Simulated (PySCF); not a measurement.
Species: RuCp(CO)2(SMe), C8H8O2RuS (singlet state).
Bonds: Ru1–C2, Ru1–C3, Ru1–C4, Ru1–C5, Ru1–C6, Ru1–C12, Ru1–C14, Ru1–S16, C2–C3, C2–C6, C3–C4, C4–C5, C5–C6, C12–O13, C14–O15, S16–C17. Hydrogens: H7 on C2; H8 on C3; H9 on C4; H10 on C5; H11 on C6; H18, H19, H20 on C17.

Method used: PBE0-D3(BJ)/def2-SVP geometry optimisation, gas phase, def2 core potentials past Kr in PySCF 2.14.0.

Q: What internal coordinates does the optimisation give?

A: 
```csv
bond,length (Å)
"Ru1–C2, Ru1–C6",2.238
"Ru1–C3, Ru1–C5",2.257
Ru1–C4,2.273
"Ru1–C12, Ru1–C14",1.857
Ru1–S16,2.392
"C2–C3, C5–C6",1.436
"C2–C6, C3–C4, C4–C5",1.420
C2–H7 and 4 like bonds,1.089
"C12–O13, C14–O15",1.146
S16–C17,1.813
"C17–H18, C17–H19, C17–H20",1.101
```

Bonds in one row agree within 0.01 Å and their mean is given. A selection of angles:
```csv
angle,degrees
C2–Ru1–C3,37.2
C2–Ru1–C4,61.4
C2–Ru1–C12,98.5
C2–Ru1–C14,128.9
C2–Ru1–S16,141.2
C3–Ru1–C12,103.5
C3–Ru1–C14,161.3
C3–Ru1–S16,104.1
C4–Ru1–C12,136.1
C4–Ru1–C14,133.4
C4–Ru1–S16,88.0
C5–Ru1–C12,160.4
C5–Ru1–C14,102.0
C5–Ru1–S16,108.0
C6–Ru1–C12,125.9
C6–Ru1–S16,145.2
C12–Ru1–C14,90.2
C12–Ru1–S16,87.3
C14–Ru1–S16,89.1
Ru1–C2–C3,72.2
C3–C2–C6,108.2
C3–C4–C5,108.7
Ru1–C12–O13,178.4
Ru1–S16–C17,103.7
```

Dihedral angles: C2–Ru1–C4–C3 -38° (synclinal); C2–Ru1–C5–C4 -79° (synclinal); C2–Ru1–S16–C17 114° (anticlinal). The mirror-image conformer, all signs reversed, is as good.

The 7 C–Ru bonds span 1.854 Å (Ru1–C14) to 2.273 Å (Ru1–C4), a spread of 0.419 Å. Of the pairs four or more bonds apart, C14···H20 is among the closest relative to their van der Waals radii: 2.85 Å, 98 % of the sum of Bondi's values. Ru1 (ruthenium bonded to 7 C and S) has angles from 36.5° to 161.3°.

Point group: C1 (no symmetry element, even within 0.4 Å). Whether it is a minimum is left open (no frequencies).

Run time: the PBE0-D3(BJ)/def2-SVP geometry optimisation behind this (20 atoms in its input) took 4.9 min of wall time on 2 threads of Intel Xeon 6975P-C, with a peak memory of 1.4 GiB. The host was shared with other jobs, which can slow a run.
